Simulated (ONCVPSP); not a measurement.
Building the ONCV potential for vanadium (LDA (Perdew-Zunger), scalar-relativistic).

vanadium (V), optimised norm-conserving Vanderbilt (ONCV), made with ONCVPSP 4.0.1 (LDA (Perdew-Zunger), scalar-relativistic). Core [Ar], reference 3d3 4s0.5 (charge +1.5). Waves: 4s: rc 1.90 bohr, ncon 3, nbas 6, qcut 4.2 1/bohr, 2 projectors, debl 2.9 Ha; p scattering state at 0.03 Ha: rc 2.05 bohr, ncon 3, nbas 7, qcut 3.3 1/bohr, 2 projectors, debl 2.3 Ha; 3d: rc 1.75 bohr, ncon 4, nbas 9, qcut 7.5 1/bohr, 2 projectors, debl 1.4 Ha. Local part: polynomial inside 1.40 bohr (lpopt 1, dvloc0 4 Ha). Core correction: none.

All-electron outer shells of the reference configuration (LDA (Perdew-Zunger), scalar-relativistic, ld1.x):

| shell | level (eV) | outermost node (bohr) | outermost maximum (bohr) |
| --- | --- | --- | --- |
| 3p | -55.97 | 0.35 | 0.84 |
| 3d | -17.14 | – | 0.88 |
| 4s | -14.55 | 1.17 | 2.53 |

Task: Does this generation succeed?

Result: No. ONCVPSP 4.0.1 stopped with "ERROR pspot: first pseudo wave function has node, program will stop": the optimised pseudo-wave of the first projector has a node, so the radial equation cannot be inverted for a potential. It happened in the s channel.

Time and hardware: the ONCVPSP run behind this lasted 0.27 s of wall time on one thread (processor not recorded).
